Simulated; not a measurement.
Program: an electronic-structure code. Geometries: PBE0-D4/def2-TZVP. ΔE: electronic, gas phase. CCSD(T)/CBS is the MP2 limit (def2-TZVPP, def2-QZVPP) plus CCSD(T) − MP2 in def2-TZVPP, frozen cores. Functionals use def2-TZVPP. B3LYP here is the variant with VWN-RPA as its local correlation; programs differ in this. Scalar relativity is left out up to krypton. Each species was taken in one conformer, which may not be the lowest.

Reaction (redistribution): `FC[SiH2][ZnH]` + `[OH][Al]([F])[SiH3]` → `FC[SiH2][SiH3]` + `[OH][Al]([F])[ZnH]`

```json
{"level": "B3LYP-D4", "ΔE (kJ/mol)": "-6.9"}
{"level": "r2SCAN", "ΔE (kJ/mol)": "-3.4"}
{"level": "CCSD/def2-TZVPP", "ΔE (kJ/mol)": "-6.3"}
{"level": "HF/CBS(def2)", "ΔE (kJ/mol)": "-12.0"}
```

**Question.** What does CCSD(T)/CBS give? (Estimate.)

**Answer.** The calculation gave: -6.0 kJ/mol. The listed levels differ from it by -0.9, 2.6, -0.3, -6.0 kJ/mol.

Largest T1 diagnostic among the species: 0.015.

In def2-TZVPP, CCSD(T) changes the Hartree–Fock value by +5.8 kJ/mol (the triples alone add +0.6 kJ/mol) and MP2 changes it by +6.6 kJ/mol.

CCSD(T)/CBS has its own doubt, a few kJ/mol, so smaller differences from it don't rank the levels.

Wall times of runs on species here (6 to 11 atoms): PBE0-D4/def2-TZVPP single point (4 runs), 1.9 to 3.7 s each; PBE0-D4/def2-TZVP vibrational analysis (3 runs), 88 s to 1.8 min each. They ran on 2 to 4 threads of Arm Neoverse V1 or Arm Neoverse V2. The hosts were shared with other jobs. The program was a development build.
